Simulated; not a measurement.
Results at the PBE0-D4/def2-TZVP geometry: HOMO energy (B3LYP/def2-TZVPP) -6.53 eV; size of the dipole moment (B3LYP/def2-TZVPP) 1.20 D; HOMO energy (PBE/def2-TZVPP) -5.46 eV.

Each molecule was computed in one conformer, which needn't be the lowest.

(1) Which molecule gave them?
A. `O[Si]1([SeH])CN1`
B. `C=C(N)[SiH2][SiH3]`
C. `BC(=O)CCl`
D. `C/C=[C](/F)[ZnH]`

Results:

(1) A. The others give `BC(=O)CCl`: -7.06, 2.65, -5.77; `C/C=[C](/F)[ZnH]`: -6.81, 1.63, -5.86; `C=C(N)[SiH2][SiH3]`: -6.05, 1.56, -5.14.

B3LYP here is the variant with VWN-RPA as its local correlation; programs differ in this.

Wall times of runs on species here: PBE0-D4/def2-TZVP vibrational analysis (3 runs), 86 s to 3.7 min each. They ran on 2 to 4 threads of Arm Neoverse V2 (where recorded). Some shared hosts; development build.
